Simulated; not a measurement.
Program: an electronic-structure code.

input.yaml

```yaml
crystal:
  lattice:
    - [7.53, 0.0, 0.0]
    - [-3.765, 6.521171, 0.0]
    - [0.0, 0.0, 11.0]
  atoms:
    - { symbol: B, position: [-0.0189019, -0.0180496, 0.07533773] }
    - { symbol: "N", position: [0.2036307, 0.09309372, 0.07649162] }
    - { symbol: B, position: [-0.01858737, 0.3153532, 0.07513578] }
    - { symbol: "N", position: [0.20364137, 0.42644216, 0.07511747] }
    - { symbol: B, position: [-0.01846476, 0.64861461, 0.07503347] }
    - { symbol: "N", position: [0.20365335, 0.75975272, 0.074459] }
    - { symbol: B, position: [0.31490037, -0.01825263, 0.07516767] }
    - { symbol: "N", position: [0.536971, 0.09310371, 0.07504151] }
    - { symbol: B, position: [0.31483631, 0.31563548, 0.07550335] }
    - { symbol: "N", position: [0.53696374, 0.42644792, 0.07541933] }
    - { symbol: B, position: [0.31474733, 0.64867797, 0.07486883] }
    - { symbol: "N", position: [0.5369626, 0.75976359, 0.07498564] }
    - { symbol: B, position: [0.64804796, -0.01804247, 0.07502718] }
    - { symbol: "N", position: [0.87027698, 0.09310615, 0.07495791] }
    - { symbol: B, position: [0.64813508, 0.3153052, 0.07519154] }
    - { symbol: "N", position: [0.87030249, 0.42645232, 0.07516353] }
    - { symbol: B, position: [0.6479487, 0.64867429, 0.07515283] }
    - { symbol: "N", position: [0.87027678, 0.75976458, 0.07557436] }
    - { symbol: S, position: [1.09338333, 0.93239674, 0.41401962] }
    - { symbol: H, position: [1.16314416, 1.03043732, 0.30605381] }
    - { symbol: H, position: [0.92211929, 0.78257177, 0.35993439] }
basis:
  ecutwfc: 420.0
kpoints:
  mp_grid: { grid: [2, 2, 1] }
hamiltonian:
  xc: pbesol
scf:
  occupations: { method: fermi_dirac, width: 0.02 }
  lower_state_search: "off"
  max_iter: 87
neb:
  images: 3
  f_tol: 0.2
  max_iterations: 8
  order_check: false
  final_atoms:
    - { symbol: B, position: [-0.0032188, 0.00112748, 0.08605497] }
    - { symbol: "N", position: [0.21572683, 0.11890789, 0.08117589] }
    - { symbol: B, position: [-0.0032202, 0.35155607, 0.085967] }
    - { symbol: "N", position: [0.21572626, 0.45271529, 0.08111517] }
    - { symbol: B, position: [-0.00436397, 0.67572781, 0.12270043] }
    - { symbol: "N", position: [0.21823884, 0.7870676, 0.08175144] }
    - { symbol: B, position: [0.32565174, 0.00501138, 0.07670693] }
    - { symbol: "N", position: [0.54893445, 0.11882667, 0.07273751] }
    - { symbol: B, position: [0.32703662, 0.34146637, 0.08140204] }
    - { symbol: "N", position: [0.54900997, 0.45245559, 0.0814056] }
    - { symbol: B, position: [0.32565755, 0.67654233, 0.07668376] }
    - { symbol: "N", position: [0.54894012, 0.78600722, 0.07275124] }
    - { symbol: B, position: [0.65071431, 0.00330389, 0.07939608] }
    - { symbol: "N", position: [0.88146707, 0.11868908, 0.1070125] }
    - { symbol: B, position: [0.66181193, 0.34235424, 0.07951673] }
    - { symbol: "N", position: [0.88105404, 0.45068984, 0.08525384] }
    - { symbol: B, position: [0.66181515, 0.6753572, 0.0795774] }
    - { symbol: "N", position: [0.88105855, 0.78626421, 0.08537102] }
    - { symbol: S, position: [1.02058459, 0.6879301, 0.30452187] }
    - { symbol: H, position: [0.87764633, 1.11689026, 0.202012] }
```

Command:

```bash
$ dft run input.yaml --threads 1 --pin off --max-ram 3072MiB --backend cpu --events-out ev --progress --plain --runs-dir out
```

Question: Does this input run?

Answer: The program refused the input.

```
Error: invalid value for `neb.final_atoms`: lists 20 atoms but crystal.atoms has 21 — the final endpoint must contain the same atoms in the same order
```

The PBEsol path search behind this (21 atoms in its input) lasted 0.04 s of wall time on one thread of Arm Neoverse V1. The host was shared with other jobs. The program was a development build.
